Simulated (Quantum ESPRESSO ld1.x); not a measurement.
Task: All-electron atom: Md96+ in [He] 2s2 2p1. Method: Dirac Kohn-Sham, relativistic LDA (MacDonald-Vosko exchange, VWN5 correlation), spin-unpolarised, spherical densities, point nucleus; open shells fill j = l - 1/2 first; computed with ld1.x of Quantum ESPRESSO 7.5.

Spin-orbit splittings of the eigenvalues, e(l+1/2) - e(l-1/2), with zeta = 2 splitting/(2l+1) and mean radii in bohr:

shell  occ.  splitting (eV)  zeta (eV)  <r> j=l-1/2  <r> j=l+1/2
2p        1               ?          ?      0.03754      0.04824
3p        0            1937       1291       0.1051       0.1208

Estimate the 2p splitting.

Result: 6589 eV (zeta = 4393 eV).

Timing: the run behind this took 0.61 s of wall time on one thread of Intel Xeon at 2.6 GHz. The host was shared with other jobs.
